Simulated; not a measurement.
`CCC(C)N` + `C[O][GeH]([OH])[Cl]` → `C[O][GeH]([Cl])[O]C` + `CCCN`  (substitution at a C–C bond)

Program: an electronic-structure code. Geometries: PBE0-D4/def2-TZVP. ΔE: electronic, gas phase. CBS: MP2 limit from def2 TZ/QZ plus the TZ coupled-cluster correction, frozen cores. DFT in def2-TZVPP. For Ge outer-core shells are correlated without core-valence functions, which leaves a few kJ/mol of doubt a bond. Scalar relativity is left out up to krypton. Each species was taken in one conformer, which may not be the lowest.

`CCC(C)N`:

```xyz
16

C    -1.367    0.711   -1.251
C    -0.276   -0.260   -0.837
C     0.101   -0.180    0.644
C     1.131   -1.237    0.997
N     0.597    1.118    1.082
H    -1.058    1.750   -1.117
H    -1.630    0.588   -2.304
H    -2.277    0.555   -0.664
H     0.627   -0.084   -1.435
H    -0.597   -1.284   -1.061
H    -0.807   -0.377    1.230
H     2.059   -1.068    0.440
H     0.773   -2.238    0.748
H     1.367   -1.202    2.062
H     1.439    1.359    0.569
H    -0.081    1.847    0.896
```

`C[O][GeH]([OH])[Cl]`:

Cartesian coordinates in Å:
```
C 1.579 0.235 -0.461
O 0.194 0.281 -0.741
Ge -0.996 0.078 0.537
O -2.548 -0.070 -0.257
Cl -0.500 -1.736 1.586
H 1.890 1.057 0.194
H 2.108 0.333 -1.410
H 1.868 -0.713 0.004
H -1.065 1.229 1.536
H -2.531 -0.695 -0.988
```

`C[O][GeH]([Cl])[O]C`:

```xyz
13

C     0.193    2.271   -0.419
O    -0.326    0.961   -0.507
Ge    0.739   -0.435   -0.607
Cl    2.158   -0.270    1.007
O    -0.267   -1.844   -0.382
C    -1.069   -1.966    0.779
H     0.757    2.549   -1.317
H    -0.653    2.953   -0.321
H     0.843    2.394    0.454
H     1.484   -0.568   -1.932
H    -0.457   -2.002    1.686
H    -1.781   -1.140    0.864
H    -1.622   -2.902    0.694
```

`CCCN`:

Cartesian coordinates in Å:
```
C 1.250 0.434 0.658
C -0.221 0.720 0.414
C -1.008 -0.496 -0.069
N -0.610 -1.064 -1.345
H 1.776 1.321 1.020
H 1.379 -0.356 1.404
H 1.755 0.112 -0.257
H -0.326 1.526 -0.322
H -0.682 1.088 1.338
H -0.942 -1.290 0.683
H -2.068 -0.232 -0.137
H -0.648 -0.363 -2.075
H 0.344 -1.401 -1.309
```

```json
{"level": "PBE", "ΔE (kJ/mol)": "60.2"}
{"level": "r2SCAN", "ΔE (kJ/mol)": "63.4"}
{"level": "CCSD/def2-TZVPP", "ΔE (kJ/mol)": "63.7"}
{"level": "CCSD(T)/def2-TZVPP", "ΔE (kJ/mol)": "64.6"}
```

**Question.** What does CCSD(T)/CBS give? (Best estimate.)

**Answer.** Computed: +66.9 kJ/mol. The listed levels differ from it by -6.7, -3.5, -3.2, -2.3 kJ/mol.

Largest T1 diagnostic among the species: 0.011.

In def2-TZVPP, CCSD(T) changes the Hartree–Fock value by +12.0 kJ/mol (the triples alone add +1.0 kJ/mol) and MP2 changes it by +17.8 kJ/mol.

CCSD(T)/CBS has its own doubt, a few kJ/mol and more with outer-core shells, so smaller differences from it don't rank the levels.

Wall times of runs on species here (10 to 16 atoms): PBE0-D4/def2-TZVPP single point (4 runs), 2.2 to 6.5 s each on 2 to 4 threads, plus one NVIDIA H100 GPU for one of the runs; PBE0-D4/def2-TZVP relaxation (4 runs), 14 to 50 s each on 2 to 4 threads, plus one NVIDIA H100 GPU for one of the runs; CCSD(T)/def2-TZVPP single point (4 runs), 11 s to 11 min each on 2 to 4 threads, plus one NVIDIA H100 GPU for one of the runs; PBE0-D4/def2-TZVP vibrational analysis (2 runs), 3.1 to 4 min each on 4 threads. They ran on various AMD EPYC, Arm Neoverse and Intel Xeon processors. The hosts and some GPUs were shared with other jobs. The program was a development build.
